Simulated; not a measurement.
Values are calculated unless marked as measured or tabulated.
Dispersion coefficients C6 (hartree bohr^6) between ground-configuration atoms and ions, from the Casimir-Polder integral (3/pi) of alpha_A(iw) alpha_B(iw). Code: a radial shooting solver on a logarithmic mesh with Libxc functionals. Model: scalar-relativistic Kohn-Sham, LDA (Slater exchange, VWN5 correlation), spin-unpolarised, spherical densities, finite nucleus; Fermi nuclear charge, rms radius of each element as measured or else 0.836 A^(1/3) + 0.57 fm. Response by self-consistent Sternheimer equations with the Hartree and adiabatic LDA kernel, the relativistic mass of each level held fixed and spin-orbit coupling left out. For heavy and open-shell atoms this level of theory can miss by tens of per cent.

| C6 | Es3+ | Ac | Ra | Kr+ | Ga3+ | Al |
|---|---|---|---|---|---|---|
| Es3+ | 51.53 |  |  |  |  |  |
| Ac | 277.6 | 3386 |  |  |  |  |
| Ra | 289.2 | 3740 | 4158 |  |  |  |
| Kr+ | 56.36 | 377.5 | 396.3 | 67.60 |  |  |
| Ga3+ | 12.92 | 61.25 | 63.50 | 13.38 | 3.349 |  |
| Al | 119.7 | 1433 | 1571 | 165.1 | 26.18 | 613.1 |

Static polarisabilities (bohr^3): Es3+ ([Rn] 5f10) 7.279, Ac ([Rn] 6d1 7s2) 185.5, Ra ([Rn] 7s2) 218.4, Kr+ ([Ar] 3d10 4s2 4p5) 10.94, Ga3+ ([Ar] 3d10) 1.491, Al ([Ne] 3s2 3p1) 69.42. The combination rule 2 Ca Cb / ((alpha_b/alpha_a) Ca + (alpha_a/alpha_b) Cb) gives 113.7 for Es3+-Al, against 119.7 from the integral.

Timing: 6 timed runs behind this needed 0.32 to 4.8 s of wall time each (median 0.85 s), on one thread (processor not recorded).
